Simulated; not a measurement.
Reactions of C₂H₆BBr (`BC(C)Br`).

Gas-phase electronic energies from the program, PBE0-D4/def2-TZVP geometries. CCSD(T)/CBS adds triple-zeta CCSD(T) − MP2 to the extrapolated MP2 energy (def2 sets, frozen cores). This one scheme is used for every species. Elements past krypton have def2 core potentials. For Br, I outer-core shells are correlated without core-valence functions, which leaves a few kJ/mol of doubt a bond. Scalar relativity is left out up to krypton. One conformer a species, not always the lowest. Close contacts that the SMILES don't draw, and that count in the energies: Br···B 2.28 Å in `BC(C)Br`; Br···B 2.32 Å in `BCBr`.

Task: Order these by ΔE at CCSD(T)/CBS, lowest first. (Estimate.)
A. `BC(C)Br` + `N=CO` → `COC=N` + `BCBr`
B. `BC(C)Br` + `BN` → `BNB` + `CCBr`
C. `BC(C)Br` + `CC(N)=S` → `CNC(C)=S` + `BCBr`
D. `BC(C)Br` + HI → `BI` + `CCBr`
E. `BC(C)Br` + `CBCC` → `BCBCC` + `CCBr`
F. `BC(C)Br` + `CC(N)F` → `BNC(C)F` + `CCBr`

Result: F (-1.19 eV), B (-0.80 eV), D (-0.52 eV), E (+0.07 eV), C (+0.40 eV), A (+0.58 eV).

Largest T1 diagnostic: 0.016, for `CC(N)=S`.

Wall-clock times of runs on species here (2 to 15 atoms): PBE0-D4/def2-TZVP relaxation (15 runs), 2 s to 1.9 min each; PBE0-D4/def2-TZVP vibrational analysis (12 runs), 3.6 s to 2.7 min each. They ran on 2 to 4 threads of various AMD EPYC and Arm Neoverse processors (where recorded). Some hosts were shared, and the program was a development build.
